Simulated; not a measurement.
`F[SiH2]N[SiH2][SiH3]` + CH₄ → `C[SiH2]N[SiH2]F` + SiH₄  (formal exchange of groups at the Si–Si bond)

Calculated with an electronic-structure code (gas phase, PBE0-D4/def2-TZVP geometries, no zero-point term in ΔE). CCSD(T)/CBS is the MP2 limit (def2-TZVPP, def2-QZVPP) plus CCSD(T) − MP2 in def2-TZVPP, frozen cores. This one scheme is used for every species. DFT in def2-TZVPP. B3LYP here is the variant with VWN-RPA as its local correlation; programs differ in this. One conformer a species, not always the lowest.

`F[SiH2]N[SiH2][SiH3]`:

Cartesian coordinates in Å:
```
F 0.381 2.903 0.045
Si -1.002 2.115 0.223
N -0.919 0.512 -0.355
Si -0.343 -0.896 0.489
Si 1.617 -1.746 -0.475
H -2.007 2.865 -0.564
H -1.282 2.087 1.675
H -1.107 0.390 -1.341
H -0.089 -0.464 1.889
H -1.382 -1.965 0.504
H 2.724 -0.757 -0.368
H 1.380 -2.034 -1.918
H 2.028 -3.011 0.194
```

CH₄:

```xyz
5

C     0.000    0.000    0.000
H     0.133    0.839   -0.683
H    -0.808    0.223    0.696
H     0.923   -0.166    0.555
H    -0.248   -0.896   -0.569
```

`C[SiH2]N[SiH2]F`:

Cartesian coordinates in Å:
```
C -1.116 -1.499 1.041
Si 0.402 -1.003 0.081
N 0.136 0.382 -0.935
Si 0.673 1.981 -0.696
F -0.312 2.826 0.246
H -1.452 -0.682 1.684
H -1.938 -1.764 0.370
H -0.906 -2.369 1.670
H 0.842 -2.152 -0.759
H 1.501 -0.616 1.003
H -0.511 0.250 -1.701
H 0.701 2.690 -1.996
H 1.981 1.957 -0.008
```

SiH₄:

Z-matrix (Å, degrees):
```
Si
H 1 1.485
H 1 1.485 2 109.5
H 1 1.485 2 109.5 3 -120.0
H 1 1.485 2 109.5 3 120.0
```

```tsv
level	ΔE (kJ/mol)	difference from CCSD(T)/CBS
PBE-D4	10.0	13.5
r2SCAN-D4	1.4	4.9
PBE0-D4	5.9	9.4
B3LYP-D4	0.3	3.8
B2PLYP	-5.0	-1.5
PBE	8.6	12.1
r2SCAN	1.0	4.5
HF/def2-TZVPP	-12.5	-9.0
MP2/def2-TZVPP	-9.5	-6.0
SCS-MP2/def2-QZVPP	-10.0	-6.5
CCSD(T)/CBS	-3.5	0
```

Largest T1 diagnostic among the species: 0.012.

From PBE to PBE0 (25 % exact exchange), in def2-TZVPP and without D4, ΔE moves by −4.1 kJ/mol. In def2-TZVPP, CCSD(T) changes the Hartree–Fock value by +8.1 kJ/mol (the triples alone add +1.4 kJ/mol) and MP2 changes it by +3.0 kJ/mol.

CCSD(T)/CBS has its own doubt, a few kJ/mol and more with outer-core shells, so smaller differences from it don't rank the levels.

Wall times of runs on species here (5 to 13 atoms): PBE-D4/def2-TZVPP single point (4 runs), 0.3 to 3.3 s each on 2 to 4 threads; B3LYP-D4/def2-TZVPP single point (4 runs), 0.4 to 6.5 s each on 2 to 4 threads; r2SCAN-D4/def2-TZVPP single point (4 runs), 0.6 to 6.5 s each on 2 to 4 threads; CCSD(T)/def2-QZVPP single point (2 runs), 4.8 to 12 s each on 2 threads; PBE0-D4/def2-TZVP relaxation (4 runs), 0.85 to 95 s each on 2 to 4 threads; CCSD(T)/def2-TZVPP single point (4 runs), 0.55 s to 4.8 min each on 2 to 4 threads. They ran on Arm Neoverse V1 or Arm Neoverse V2 (where recorded). Some hosts were shared, and the program was a development build.
